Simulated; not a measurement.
Np+, configuration [Rn] 5f4 6d1 7s1. Calculated with a radial shooting solver on a logarithmic mesh with Libxc functionals: Dirac Kohn-Sham, BLYP, spin-unpolarised, spherical densities, point nucleus; open shells fill j = l - 1/2 first.

Normalised radial functions P(r) = r R(r) (large component), r in bohr:

r,5d5/2,6s1/2,6d3/2
0.001187,0.0000,0.0769,0.0000
0.001918,0.0001,0.1000,0.0001
0.003076,0.0004,0.1218,0.0002
0.00497,0.0015,0.1327,0.0007
0.007968,0.0053,0.1135,0.0022
0.01288,0.0186,0.0388,0.0068
0.02065,0.0586,-0.0911,0.0195
0.03336,0.1625,-0.1965,0.0500
0.05349,0.3496,-0.0922,0.1010
0.08644,0.4900,0.2195,0.1309
0.1386,0.1786,0.1571,0.0317
0.224,-0.5688,-0.3612,-0.1643
0.3591,-0.4189,0.0370,-0.0777
0.5803,0.8725,0.5296,0.2601
0.9377,1.1470,-0.5600,0.1021
1.503,0.4067,-0.9539,-0.4430
2.43,0.0404,-0.3135,-0.6404
3.895,0.0008,-0.0259,-0.4106
6.295,0.0000,-0.0003,-0.1201
10.09,0.0000,0.0000,-0.0114

5d5/2: eigenvalue -105.94 eV, 2 radial nodes at r = 0.156, 0.425 bohr, <r> = 0.875 bohr, 90 % of the charge inside 1.27 bohr. 6s1/2: eigenvalue -55.334 eV, 5 radial nodes at r = 0.0151, 0.0622, 0.160, 0.352, 0.764 bohr, <r> = 1.44 bohr, 90 % of the charge inside 2.05 bohr. 6d3/2: eigenvalue -8.037 eV, 3 radial nodes at r = 0.150, 0.400, 1.03 bohr, <r> = 2.87 bohr, 90 % of the charge inside 4.42 bohr.

The run behind this took 0.3 s of wall time on one thread of Intel Xeon Platinum 8559C. The host was shared with other jobs, which can slow a run.
